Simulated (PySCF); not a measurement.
Screening by computed properties: pick the candidate that meets the target.

All species are isolated and taken at one optimised geometry, non-relativistic unless stated. Electronic properties by PySCF.

Dipoles, sizes and rotational constants follow the conformer. The torsions of the flexible species, by atom-mapped SMILES:
- `[CH2:1]1[CH2:2][CH:3]([NH:4][NH:5][CH:6]2[CH2:7][CH2:8]2)[CH2:9]1`: C2–C3–N4–N5 170°, C3–N4–N5–C6 87°, N4–N5–C6–C7 147°
- `[CH:1]#[C:2][Si:3]([CH3:4])([CH3:5])[NH:6][CH2:7][CH3:8]`: C2–Si3–N6–C7 -67°, Si3–N6–C7–C8 -151°
- `[CH3:1][O:2][CH2:3][C@@:4]1([C:5]#[N:6])[O:7][C@H:8]1[CH2:9][F:10]`: C1–O2–C3–C4 -172°, O2–C3–C4–C5 85°, O7–C8–C9–F10 -120°
- `[F:1][C:2]([F:3])([F:4])[CH2:5][PH:6][CH:7]1[CH2:8][CH2:9]1`: F1–C2–C5–P6 -59°, C2–C5–P6–C7 -169°, C5–P6–C7–C8 -92°
- `[CH3:1]/[N:2]=[CH:3]/[C@@H:4]1[CH2:5][Si@H:6]([C:7]([NH2:8])=[O:9])[O:10]1`: N2–C3–C4–C5 78°, C5–Si6–C7–N8 -55°, H–N8–C7–Si6 -177°, H–N8–C7–Si6 -1°
- `[CH2:1]=[CH:2]/[CH:3]=[N:4]/[NH:5][CH2:6][CH:7]([CH3:8])[CH3:9]`: C1–C2–C3–N4 -179°, C3–N4–N5–C6 -161°, N4–N5–C6–C7 78°, N5–C6–C7–C8 61°

Problem. Wanted: dipole moment above 4 D (PBE0/pcSseg-1) and HOMO energy below -6.64 eV (PBE0/pcSseg-1), at GFN2-xTB geometries. Which candidate meets both?
A. `P(CC(F)(F)F)C1CC1`
B. `C#C[Si](C)(C)NCC`
C. `C=C/C=N/NCC(C)C`
D. `C/N=C/[C@@H]1C[Si@H](C(N)=O)O1`
E. `COC[C@@]1(C#N)O[C@H]1CF`
F. `C1CC(NNC2CC2)C1`

Solution. E. Computed values:
```
                       species  dipole moment  HOMO energy
              C#C[Si](C)(C)NCC         0.69 D     -6.69 eV
               C1CC(NNC2CC2)C1         1.55 D     -6.43 eV
               C=C/C=N/NCC(C)C         2.12 D     -5.76 eV
             P(CC(F)(F)F)C1CC1         3.30 D     -7.48 eV
       COC[C@@]1(C#N)O[C@H]1CF         4.67 D     -8.30 eV
C/N=C/[C@@H]1C[Si@H](C(N)=O)O1         5.73 D     -6.58 eV
```

Cost: 6 timed runs behind this (PBE0/pcSseg-1 NMR shielding; inputs of 17 to 23 atoms) took 29 s to 2.8 min of wall time each (median 90 s), on one thread of various Arm Neoverse and Intel Xeon processors (where recorded). Some hosts were shared, so the times are rough.
